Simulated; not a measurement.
Cm49+, configuration [Kr] 4d10 4f1. Calculated with a radial shooting solver on a logarithmic mesh with Libxc functionals: Dirac Kohn-Sham, PBE, spin-unpolarised, spherical densities, finite nucleus; open shells fill j = l - 1/2 first; Fermi nuclear charge, rms radius 5.8153 fm.

Unscreened Slater integrals over Kohn-Sham orbitals (cm^-1). Large and small components are both included. Empty in this configuration: 4f7/2.

\begin{tabular}{lr}
integral & value \\ \hline
F0(4f5/2,4f5/2) & 718790 \\
F2(4f5/2,4f5/2) & 386370 \\
F4(4f5/2,4f5/2) & 253700 \\
F0(4f5/2,4d5/2) & 673070 \\
F2(4f5/2,4d5/2) & 331680 \\
F4(4f5/2,4d5/2) & 214140 \\
G1(4f5/2,4d5/2) & 322240 \\
G3(4f5/2,4d5/2) & 226610 \\
G5(4f5/2,4d5/2) & 167810 \\
F0(4f5/2,4d3/2) & 683300 \\
F2(4f5/2,4d3/2) & 339080 \\
G1(4f5/2,4d3/2) & 341530 \\
G3(4f5/2,4d3/2) & 237940 \\
F0(4f5/2,4p3/2) & 667470 \\
F2(4f5/2,4p3/2) & 330410 \\
G2(4f5/2,4p3/2) & 245850 \\
G4(4f5/2,4p3/2) & 183730 \\
F0(4f5/2,4f7/2) & 714220 \\
F2(4f5/2,4f7/2) & 384660 \\
F4(4f5/2,4f7/2) & 252760 \\
G2(4f5/2,4f7/2) & 379660 \\
G4(4f5/2,4f7/2) & 249620 \\
G6(4f5/2,4f7/2) & 183260 \\
F0(4d5/2,4d5/2) & 647440 \\
F2(4d5/2,4d5/2) & 328610 \\
F4(4d5/2,4d5/2) & 223720 \\
F0(4d5/2,4d3/2) & 656040 \\
F2(4d5/2,4d3/2) & 331850 \\
G2(4d5/2,4d3/2) & 328660 \\
G4(4d5/2,4d3/2) & 223890 \\
F0(4d5/2,4p3/2) & 642210 \\
F2(4d5/2,4p3/2) & 326640 \\
G1(4d5/2,4p3/2) & 401500 \\
G3(4d5/2,4p3/2) & 258250 \\
F0(4d5/2,4f7/2) & 669420 \\
F2(4d5/2,4f7/2) & 332050 \\
F4(4d5/2,4f7/2) & 215120 \\
G1(4d5/2,4f7/2) & 326790 \\
G3(4d5/2,4f7/2) & 229730 \\
G5(4d5/2,4f7/2) & 170110 \\
F0(4d3/2,4d3/2) & 665180 \\
F2(4d3/2,4d3/2) & 336020 \\
F0(4d3/2,4p3/2) & 650450 \\
F2(4d3/2,4p3/2) & 328910 \\
G1(4d3/2,4p3/2) & 396630 \\
G3(4d3/2,4p3/2) & 256240 \\
F0(4d3/2,4f7/2) & 679440 \\
F2(4d3/2,4f7/2) & 339240 \\
G3(4d3/2,4f7/2) & 237800 \\
G5(4d3/2,4f7/2) & 175350 \\
F0(4p3/2,4p3/2) & 639200 \\
F2(4p3/2,4p3/2) & 330300 \\
F0(4p3/2,4f7/2) & 664000 \\
F2(4p3/2,4f7/2) & 331020 \\
G2(4p3/2,4f7/2) & 249160 \\
G4(4p3/2,4f7/2) & 186030 \\
F0(4f7/2,4f7/2) & 709780 \\
F2(4f7/2,4f7/2) & 383120 \\
F4(4f7/2,4f7/2) & 251950 \\
F6(4f7/2,4f7/2) & 185000 \\
\end{tabular}

Cost: the run behind this took 0.1 s of wall time on one thread (processor not recorded).
